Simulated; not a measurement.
Problem. Rn XLIV, configuration [Kr] 4d7 (the NIST ground configuration). Method: Dirac Kohn-Sham, BLYP, spin-unpolarised, spherical densities, finite nucleus; open shells fill j = l - 1/2 first; Fermi nuclear charge, rms radius 5.6915 fm; computed with a radial shooting solver on a logarithmic mesh with Libxc functionals. Some entries of the table are withheld. Estimate them.

orbital,occ.,eigenvalue (eV),<r^2> (bohr^2),r(max) (bohr)
1s1/2,2,-100330.4,0.0003154,0.009126
2s1/2,2,-19866.31,0.004697,0.05366
2p1/2,2,(1),0.003277,0.03889
2p3/2,4,(2),0.004450,0.04708
3s1/2,2,-6322.483,0.02991,0.1506
3p1/2,2,-6022.588,(3),0.1399
3p3/2,4,-5388.475,(4),0.1560
3d3/2,4,-4904.870,0.02485,0.1206
3d5/2,6,-4771.702,0.02642,0.1250
4s1/2,2,-2775.064,0.1236,0.3242
4p1/2,2,-2642.401,0.1217,0.3192
4p3/2,4,-2446.000,0.1411,0.3460
4d3/2,4,-2235.654,0.1337,0.3296
4d5/2,3,-2195.120,0.1391,0.3369

Solution. 
(1) 2p1/2 eigenvalue (eV): -19198.75
(2) 2p3/2 eigenvalue (eV): -16447.77
(3) 3p1/2 <r^2> (bohr^2): 0.02700
(4) 3p3/2 <r^2> (bohr^2): 0.03291

Time and hardware: the calculation behind this took 0.09 s of wall time on one thread (processor not recorded).
